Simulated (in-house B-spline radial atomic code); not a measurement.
**Response and correlation of Ac21+**

Closed shell [Xe] 4f14. Computed with an all-electron radial atomic-structure program (B-spline basis): Dirac-Hartree-Fock, relativistic RPA (time-dependent Dirac-Hartree-Fock) for the response and second-order many-body perturbation theory for correlation, no-pair Dirac-Coulomb Hamiltonian, finite nucleus.

Command:
```bash
python run_mb.py task.json out
```
Settings (nuclear radius in fm, box in bohr, cutoff in hartree):
```
basis_form          2
Z                   89
core_configuration  [Xe] 4f14
rms_radius          5.66974
mass_number         227
speed_of_light      137.036
box_radius          3.796
lmax                7
intervals           57
virtual_cutoff      198025.0
```

Run time, properties included: 62 s on 1 thread of AMD EPYC 7571 (shared host).

```csv
"multipole (bohr³, bohr⁵, bohr⁷)",uncoupled,coupled RPA
dipole,0.3659,?
quadrupole,0.12521,0.13073
octupole,0.12511,0.14457
```

Question: What is the coupled dipole polarisability?

Answer: 0.31083 atomic units, -15 % against the uncoupled value.

Question: Which subshells carry the dipole polarisability?

Answer: 5p3/2 71.7 %, 5p1/2 19.9 %, 4f7/2 4.1 %.

Question: What does the dipole shielding factor come to?

Answer: The dipole shielding factor is 0.765, against the exact N/Z = 68/89 = 0.764 of the non-relativistic theorem.

Dipole polarisability at imaginary frequency:

| u (Eh) | α(iu) (bohr³) |
| --- | --- |
| 0 | 0.3108 |
| 5.16 | 0.1671 |
| 15.5 | 0.05573 |
| 31 | 0.02404 |
| 51.6 | 0.01174 |
| 103 | 0.003907 |
| 206 | 0.001177 |
| 516 | 0.0002149 |

Question: What dispersion coefficients follow for two such ions (the dispersion part alone)?

Answer: C6 = (3/π)∫α(iu)²du = 0.438 hartree·bohr⁶ and C8 = 1.122 hartree·bohr⁸.

Lowest J = 1 odd-parity excitations:

```
energy (eV)  oscillator strength  leading channel  weight
     89.311                0.007     5p3/2 → d3/2    0.92
     110.06                 2.28     5p3/2 → d5/2   0.847
     150.96                 3.16     5p1/2 → d3/2   0.964
     206.88                0.905     5p3/2 → s1/2   0.999
     258.05                0.229     5p1/2 → s1/2   0.996
     282.74              0.00321     4f7/2 → d5/2   0.495
     287.44                0.887     4f5/2 → d3/2   0.526
     292.62               0.0842     4f5/2 → d5/2   0.953
```

Second-order correlation energy by the highest angular momentum of the excited pair (hartree): s -0.03588, p -0.2764, d -0.8748, f -1.375, g -1.358, h -0.4775, i -0.2214, k -0.1102.

Question: What is the second-order correlation energy at the partial-wave limit?

Answer: The listed waves sum to -4.73 hartree; extrapolating the increments as (l + 1/2)⁻⁴ gives -4.9553 hartree, -1.98 eV per electron.
